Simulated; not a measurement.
Reactions of `[SiH3]C1(Cl)C=C1`.

Calculated with an electronic-structure code (gas phase, PBE0-D4/def2-TZVP geometries, no zero-point term in ΔE). CCSD(T)/CBS adds triple-zeta CCSD(T) − MP2 to the extrapolated MP2 energy (def2 sets, frozen cores). DFT in def2-TZVPP. Elements past krypton have def2 core potentials. For As, Br, Cd, Ge outer-core shells are correlated without core-valence functions, which leaves a few kJ/mol of doubt a bond. Scalar relativity is left out up to krypton. Each species was taken in one conformer, which may not be the lowest.

| reaction | PBE0-D4 (kJ/mol) | ωB97M-V (kJ/mol) |
| --- | --- | --- |
| `[SiH3]C1(Cl)C=C1` + `OB(O)Br` → `OB(Br)O[SiH3]` + `ClC1C=C1` | -87 | -94 |
| `[SiH3]C1(Cl)C=C1` + `CC1=CO1` → `[SiH3]C1=CO1` + `CC1(Cl)C=C1` | -20 | -18 |
| `[SiH3]C1(Cl)C=C1` + `OBOCF` → `FCOBO[SiH3]` + `ClC1C=C1` | -82 | -89 |
| `[SiH3]C1(Cl)C=C1` + `[OH][GeH]([F])[SH]` → `[OH][GeH]([F])[S][SiH3]` + `ClC1C=C1` | -68 | -66 |
| `[SiH3]C1(Cl)C=C1` + `[OH][Cd][OH]` → `[OH][Cd][O][SiH3]` + `ClC1C=C1` | -104 | -112 |
| `[SiH3]C1(Cl)C=C1` + `C=C[SiH2]O` → `C=C[SiH2]O[SiH3]` + `ClC1C=C1` | -102 | -108 |
| `[SiH3]C1(Cl)C=C1` + arsine → `[SiH3][AsH2]` + `ClC1C=C1` | -40 | -32 |

Task: Give the CCSD(T)/CBS values in the same order. (Estimate.)

Result: The calculation gave: -94, -26, -89, -66, -109, -109, -33 kJ/mol.

Largest T1 diagnostic: 0.029, for `CC1=CO1`, so its coupled-cluster energy is less sure.

Wall times of runs on species here (4 to 13 atoms): PBE0-D4/def2-TZVPP single point (17 runs), 0.35 to 5.5 s each on 2 to 4 threads; PBE0-D4/def2-TZVP vibrational analysis (15 runs), 4.7 s to 4 min each on 2 to 4 threads, plus one NVIDIA H100 GPU for one of the runs. They ran on various AMD EPYC and Arm Neoverse processors (where recorded). Some hosts and some GPUs were shared, so the times are rough. The program was a development build.
